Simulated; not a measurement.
Molecule: C$_{7}$H$_{13}$ (charge 0, doublet). It need not be the lowest isomer of its formula. SMILES: [CH2]C(C)(C)CC=C
Coordinates optimised at B3LYP-D3(BJ)/def2-TZVP:
```
C
C 1 1.4931
H 2 1.0812 1 121.55
H 2 1.0828 3 117.97 1 173.65
C 1 1.5332 2 110.52 3 -20.63
H 5 1.0904 1 111.21 2 59.28
H 5 1.0914 6 108.36 1 121.69
H 5 1.0922 6 107.74 7 116.80
C 1 1.5390 2 109.50 3 -141.49
H 9 1.0910 1 110.75 2 61.58
H 9 1.0921 10 108.06 1 121.75
H 9 1.0925 10 108.23 11 116.78
C 1 1.5642 2 110.10 3 100.68
H 13 1.0941 1 108.31 2 176.44
H 13 1.0953 14 107.08 1 115.65
C 13 1.4947 14 109.73 15 118.44
C 16 1.3268 13 125.00 14 3.21
H 17 1.0826 16 121.75 13 -179.77
H 17 1.0846 18 116.80 16 -179.84
H 16 1.0867 17 119.06 18 0.51
```
Charge 0, spin multiplicity 2.

Property: atomisation energy (electronic, to ground-state atoms), in eV. Correlated levels leave the core frozen unless marked. UHF or UKS for open shells. No spin-orbit coupling. No relativistic terms. The coupled-cluster limit lacks core correlation, which all-electron functionals hold. CBS marks a two-point X^-3 extrapolation of the correlation energy; Hartree-Fock from the larger set. The bracket is a focal-point correction in the basis named.

```json
[
 {"level": "HF/6-31G", "program": "unnamed code", "atomisation energy (eV)": "61.19"},
 {"level": "PBE-D4/def2-TZVPD", "program": "unnamed code + dftd4", "atomisation energy (eV)": "85.44"}
]
```

Predict the RI-MP2/CBS(cc-pVTZ,cc-pVQZ)+[CCSD(T)-MP2]/cc-pVTZ result.

83.71 eV
